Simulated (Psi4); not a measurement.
C₅H₄N, doublet, at a GFN2-xTB geometry.

Input for Psi4:
```
memory 2 GB

molecule mol {
0 2
N    -0.015803   -0.054138    1.345633
C     0.016158   -0.057482   -1.396115
C    -0.005650    1.080388    0.678672
C    -0.010739   -1.214501    0.702801
C     0.005227   -1.215119   -0.666583
C     0.010635    1.153084   -0.704944
H     0.028732   -0.070150   -2.476878
H    -0.010859    1.976247    1.286408
H    -0.019692   -2.106622    1.310406
H     0.018654    2.101265   -1.222354
}

set {
  basis 6-31g
  reference uks
}

energy('blyp')
print_variables()
```

Problem. What does this run give for the <S^2>, number of basis functions, nuclear repulsion energy, dipole moment?

Solution. 
```yaml
"<S^2>": 0.755
number_of_basis_functions: 62
nuclear_repulsion_energy: 198.6781 Eh
dipole_moment: 1.89 D
```

These values belong to the state on which the SCF converged, which isn't shown to be the lowest.

Problem. Roughly what does it cost on one core?

Solution. very roughly 14 core-seconds.
